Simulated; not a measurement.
Reactions of GeH$_{4}$OSi (`[SiH3][O][GeH]`).

Computed with an electronic-structure code on PBE0-D4/def2-TZVP structures; ΔE is electronic, products minus reactants. CCSD(T)/CBS is the MP2 limit (def2-TZVPP, def2-QZVPP) plus CCSD(T) − MP2 in def2-TZVPP, frozen cores. This one scheme is used for every species, atoms too. Functionals use def2-TZVPP. Open shells (•) are unrestricted, without spin–orbit coupling. Spin–orbit coupling would lower the free atoms: a little for O, Si; clearly for Ge. Bonds to Ge are less sure, by a few kJ/mol each and by 10 to 20 or more in all where they break to atoms, as the def2 sets lack core-valence functions. Scalar relativity is left out up to krypton. Each species was taken in one conformer, which may not be the lowest.

| reaction | PBE0-D4 (kJ/mol) | PBE-D4 (kJ/mol) | CCSD(T)/CBS(def2) (kJ/mol) |
| --- | --- | --- | --- |
| `[SiH3][O][GeH]` + `CB(C)S` → `[SH][GeH]` + `CB(C)O[SiH3]` | -69 | -66 | -65 |
| `[SiH3][O][GeH]` + CH₃OH → `C[O][GeH]` + silanol | 0 | -4 | 2 |
| `[SiH3][O][GeH]` → Ge• + 4 H• + O• + Si• | 2099 | 2135 | 2163 |
| `[SiH3][O][GeH]` + HCl → `[Cl][GeH]` + silanol | -37 | -36 | -29 |
| `[SiH3][O][GeH]` + H₂ → `[GeH2]` + silanol | 72 | 80 | 79 |
| `[SiH3][O][GeH]` → `[OH][GeH]` + `[SiH2]` | 330 | 316 | 328 |
| `[SiH3][O][GeH]` + `C=N[SiH2]Cl` → `C=N[SiH]([SiH3])Cl` + `[OH][GeH]` | 74 | 64 | 92 |
| `[SiH3][O][GeH]` + `[OH][Ge][O][SiH3]` → `[SiH3][O][Ge][O][SiH3]` + `[OH][GeH]` | -6 | -6 | -6 |
| `[SiH3][O][GeH]` + dimethylamine → `C[N](C)[GeH]` + silanol | -4 | -8 | -7 |
| `[SiH3][O][GeH]` + `C=C([SiH3])S` → `C=C(S)[SiH2][SiH3]` + `[OH][GeH]` | 70 | 61 | 88 |

Largest T1 diagnostic: 0.016, for `C[O][GeH]`.

Wall times of runs on species here (2 to 14 atoms): PBE0-D4/def2-TZVPP single point (21 runs), 0.05 to 6 s each on 2 to 4 threads, plus one NVIDIA H100 GPU for one of the runs; PBE0-D4/def2-TZVP vibrational analysis (19 runs), 0.15 s to 5.7 min each on 2 to 4 threads, plus one NVIDIA H100 GPU for one of the runs. They ran on various AMD EPYC and Arm Neoverse processors (where recorded). Some hosts and some GPUs were shared, and the program was a development build.
